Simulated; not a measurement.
**Energy profile**

The step: CH₃BClFO ([CH3][O][B]([F])[Cl]) → CH₂BFO ([F][B]1[CH2][O]1) + HCl; bonds formed: B1–C4, Cl2–H5; bonds broken: B1–Cl2, C4–H5 (atoms numbered as in the saddle structure below).

```
atom    x (Å)    y (Å)    z (Å)
  B1  -0.2396  -0.6550   0.4209
 Cl2   1.5337  -1.3668  -0.7256
  O3   0.0223   0.3181   1.3107
  C4  -0.2348   0.8693  -0.0281
  H5   0.5627  -0.2865  -0.8920
  F6  -1.0313  -1.7042   0.4271
  H7   0.5935   1.4752  -0.3917
  H8  -1.2067   1.3500  -0.1213
```

Electronic energies by CCSD(T) at an estimated basis limit (MP2 extrapolated from triple and quadruple zeta, plus CCSD(T) − MP2 in triple zeta), on PBE0-D4/def2-TZVP structures; CH₃BClFO, singlet; no counterpoise correction. Computed with an electronic-structure code (basis: def2-TZVPP and def2-QZVPP); correlated methods freeze the cores. Extrapolation: Hartree–Fock as exp(−7.88 √X), correlation as X^−2.97.

(1) Give the profile in eV, counted from the start structure. (Judge from chemistry; the value comes from the calculation.)

The T1 diagnostic stays at or below 0.015.

Answers

(1) The calculation gives:
```json
{"point": "start structure", "eV": "0.000"}
{"point": "saddle", "eV": "3.642"}
{"point": "end structure", "eV": "2.690"}
{"point": "separated: CH₂BFO (linked as [F][B]1[CH2][O]1; B1, O3, C4, F6, H7, H8; singlet) + HCl (Cl2, H5; singlet)", "eV": "2.773"}
```

For scale, one of the runs: CCSD(T)/def2-TZVPP, 208 basis functions, launched by `dft run in.yaml --threads 4 --pin off --events-out ev --progress --plain --max-ram 9574MiB`. Time: 86 s of wall clock on 4 CPU threads of an Intel Xeon; the host was shared. Peak host memory: 3 GiB.
